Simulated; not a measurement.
Results of a calculation; reference values are marked as such.
Minus the highest occupied eigenvalue as an estimate of the ionisation energy, Th20+ to Th39+. The LB94 potential has the -1/r tail that LDA and GGA lack but no energy functional. Level of theory: non-relativistic Kohn-Sham, LB94 model potential, spin-polarised, spherical densities, point nucleus; open shells are filled with parallel spins first (spin-orbit coupling, left out, can overturn this in heavy ions); relativity is left out, which matters for an element this heavy (a radial shooting solver on a logarithmic mesh with Libxc functionals).

species           configuration     HOMO  -e(HOMO) (eV)  <r> (bohr)  IE, NIST (eV)    kind
Th20+             [Xe] 4f14 5d2    5d up         480.62       0.816            480  theory
Th21+             [Xe] 4f14 5d1    5d up         508.89       0.807            508  theory
Th22+                 [Xe] 4f14       5p         627.94       0.753            650  theory
Th23+    [Kr] 4d10 4f14 5s2 5p5  5p down         658.57       0.746            680  theory
Th24+    [Kr] 4d10 4f14 5s2 5p4  5p down         689.69       0.739            720  theory
Th25+    [Kr] 4d10 4f14 5s2 5p3    5p up         722.62       0.736            750  theory
Th26+    [Kr] 4d10 4f14 5s2 5p2    5p up         754.27       0.729            830  theory
Th27+    [Kr] 4d10 4f14 5s2 5p1    5p up         786.38       0.723            870  theory
Th28+        [Kr] 4d10 4f14 5s2       5s         872.08       0.701            970  theory
Th29+        [Kr] 4d10 4f14 5s1    5s up         906.01       0.697           1010  theory
Th30+            [Kr] 4d10 4f14       4f         1170.3       0.350           1090  theory
Th31+            [Kr] 4d10 4f13  4f down         1230.7       0.346           1160  theory
Th32+            [Kr] 4d10 4f12  4f down         1292.1       0.342           1240  theory
Th33+            [Kr] 4d10 4f11  4f down         1354.6       0.339           1310  theory
Th34+            [Kr] 4d10 4f10  4f down         1418.0       0.335           1380  theory
Th35+             [Kr] 4d10 4f9  4f down         1482.5       0.331           1460  theory
Th36+             [Kr] 4d10 4f8  4f down         1547.9       0.328           1530  theory
Th37+             [Kr] 4d10 4f7    4f up         1626.4       0.324           1600  theory
Th38+             [Kr] 4d10 4f6    4f up         1694.4       0.321           1680  theory
Th39+             [Kr] 4d10 4f5    4f up         1763.4       0.318           1760  theory

Reference values: NIST Atomic Spectra Database (exp. = measured, semi-emp. = semi-empirical, theory = theoretical value adopted there). Relativity is left out here, which matters for elements this heavy. Open shells are spherical and high-spin; term and fine-structure splittings are not resolved. For the highly charged ions the gap to NIST does not measure LB94 alone. Relativity, which these runs lack, binds the s electron of Th29+ more strongly by about 14 eV (Dirac minus Schroedinger energy of a one-electron ion with the same level; inner penetration adds to it), while NIST minus -e(HOMO) is 103.99 eV. Steps in the NIST column where removal passes from j = l + 1/2 to j = l - 1/2 have no counterpart in these runs.

Timing: 20 timed runs behind this took 0.16 to 0.23 s of wall time each (median 0.19 s), on one thread (processor not recorded).
